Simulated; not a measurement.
`C[Si](C)(C)[AlH2]` → `[CH3][AlH2]` + `C[Si]C`  (silylene formation by 1,1-elimination)

Isolated molecules relaxed with PBE0-D4/def2-TZVP; ΔE leaves out vibrations. CCSD(T)/CBS is the MP2 limit (def2-TZVPP, def2-QZVPP) plus CCSD(T) − MP2 in def2-TZVPP, frozen cores. This one scheme is used for every species. DFT in def2-TZVPP. B3LYP here is the variant with VWN-RPA as its local correlation; programs differ in this. HSE06 is defined as in plane-wave codes.

```tsv
level	ΔE (eV)	difference from CCSD(T)/CBS
LDA (SPW92)	2.53	0.26
PBE-D4	2.36	0.09
revPBE-D4	2.32	0.05
BLYP-D4	2.09	-0.18
B97M-V	2.22	-0.05
PBE0-D4	2.46	0.19
r2SCANh-D4	2.45	0.18
r2SCAN0-D4	2.47	0.20
BHLYP-D4	2.32	0.05
CAM-B3LYP-D4	2.25	-0.02
ωB97X-V	2.38	0.11
ωB97M-V	2.16	-0.11
B2PLYP	2.15	-0.12
PBE-QIDH	2.45	0.18
PBE	2.23	-0.04
revPBE	2.09	-0.18
BLYP	1.86	-0.41
PBE0	2.34	0.07
B3LYP	2.02	-0.25
r2SCANh	2.41	0.14
r2SCAN0	2.43	0.16
HSE06	2.34	0.07
CAM-B3LYP	2.13	-0.14
LC-ωPBE	2.43	0.16
RPA@PBE/def2-TZVPP	2.10	-0.17
HF/def2-SVP	2.04	-0.23
MP2/def2-SVP	2.28	0.01
CCSD/def2-SVP	2.12	-0.15
CCSD(T)/def2-SVP	2.15	-0.12
HF/def2-TZVPP	2.05	-0.22
MP2/def2-TZVPP	2.35	0.08
SCS-MP2/def2-TZVPP	2.24	-0.03
CCSD/def2-TZVPP	2.20	-0.07
CCSD(T)/def2-TZVPP	2.24	-0.03
HF/def2-QZVPP	2.03	-0.24
MP2/def2-QZVPP	2.37	0.10
SCS-MP2/def2-QZVPP	2.26	-0.01
HF/CBS(def2)	2.03	-0.24
MP2/CBS(def2)	2.38	0.11
CCSD/CBS(def2)	2.23	-0.04
CCSD(T)/CBS	2.27	0
```

Largest T1 diagnostic among the species: 0.012.

Leaving LDA and LC-ωPBE aside and taking each functional with its dispersion term where it has one, the values spread over 0.38 eV, from BLYP-D4 to r2SCAN0-D4. LDA lies +0.30 eV from PBE without D4. At CCSD(T), def2-SVP lies −0.12 eV from the extrapolated value and def2-TZVPP −0.03 eV. The D4 term adds +0.19 eV with B3LYP and +0.11 eV with PBE0; it sums over pairs of atoms, weighted by their polarisabilities, and B3LYP, whose exchange is more repulsive, gets the larger term.

CCSD(T)/CBS has its own doubt, a few kJ/mol and more with outer-core shells, so smaller differences from it don't rank the levels.

Wall-clock times of runs on species here (7 to 16 atoms): CCSD(T)/def2-SVP single point (3 runs), 0.55 to 12 s each on 2 to 4 threads; BHLYP-D4/def2-TZVPP single point (3 runs), 1.2 to 6 s each on 2 to 4 threads; B3LYP-D4/def2-TZVPP single point (3 runs), 1.7 to 9.5 s each on 2 to 4 threads; wB97X-V/def2-TZVPP single point (3 runs), 3.4 to 14 s each on 2 to 4 threads; PBE0-D4/def2-TZVP relaxation (3 runs), 4.3 to 31 s each on 2 to 4 threads; CCSD(T)/def2-QZVPP single point, 6.2 min on 2 threads. The processor was Arm Neoverse V2 (where recorded). Some hosts were shared, and the program was a development build.
